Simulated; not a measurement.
Isolated molecules relaxed with PBE0-D4/def2-TZVP; ΔE leaves out vibrations. CCSD(T)/CBS is the MP2 limit (def2-TZVPP, def2-QZVPP) plus CCSD(T) − MP2 in def2-TZVPP, frozen cores. Functionals use def2-TZVPP. HSE06 is defined as in plane-wave codes. No spin–orbit coupling; open shells (•) take unrestricted orbitals. For Ge outer-core shells are correlated without core-valence functions, which leaves a few kJ/mol of doubt a bond. Scalar relativity is left out up to krypton. One conformer a species, not always the lowest.

Consider the homolysis of the C–C bond: `Cl[SiH](Cl)C[CH2][GeH3]` → `[CH2][GeH3]`• + `[CH2][SiH](Cl)Cl`•.

**Question.** What is ΔE at CCSD(T)/CBS? (Estimate.)

**Answer.** Computed: +3.98 eV.

**Question.** What do these levels give: r2SCAN-D4, ωB97X-V, B2PLYP, revPBE, PBE0, r2SCAN0, HSE06, HF/def2-TZVPP, MP2/def2-TZVPP, HF/def2-QZVPP, MP2/CBS(def2), CCSD/CBS(def2)? (Best estimate.)

**Answer.** The program gave: r2SCAN-D4 3.57, ωB97X-V 3.95, B2PLYP 3.71, revPBE 3.46, PBE0 3.73, r2SCAN0 3.50, HSE06 3.73, HF/def2-TZVPP 2.34, MP2/def2-TZVPP 4.16, HF/def2-QZVPP 2.32, MP2/CBS(def2) 4.25, CCSD/CBS(def2) 3.82 eV.

Largest T1 diagnostic among the species: 0.012.

The D4 term adds +0.25 eV with B3LYP and +0.14 eV with PBE0; it sums over pairs of atoms, weighted by their polarisabilities, and B3LYP, whose exchange is more repulsive, gets the larger term. In def2-TZVPP, CCSD(T) changes the Hartree–Fock value by +1.55 eV (the triples alone add +0.16 eV) and MP2 changes it by +1.82 eV; breaking electron pairs costs correlation energy, which Hartree–Fock lacks. From PBE to PBE0 (25 % exact exchange), in def2-TZVPP and without D4, ΔE moves by −0.04 eV: exact exchange takes away binding that semilocal exchange gives to molecules.

B3LYP here is the variant with VWN-RPA as its local correlation; programs differ in this.

Wall-clock times of runs on species here (7 to 14 atoms): PBE0-D4/def2-TZVPP single point (3 runs), 2.6 to 12 s each on 2 to 4 threads, plus one NVIDIA H100 GPU for one of the runs; PBE0-D4/def2-TZVP vibrational analysis (3 runs), 63 s to 3.2 min each on 2 to 4 threads, plus one NVIDIA H100 GPU for one of the runs. The processor wasn't recorded. Some GPUs were shared, so the times are rough. The program was a development build.
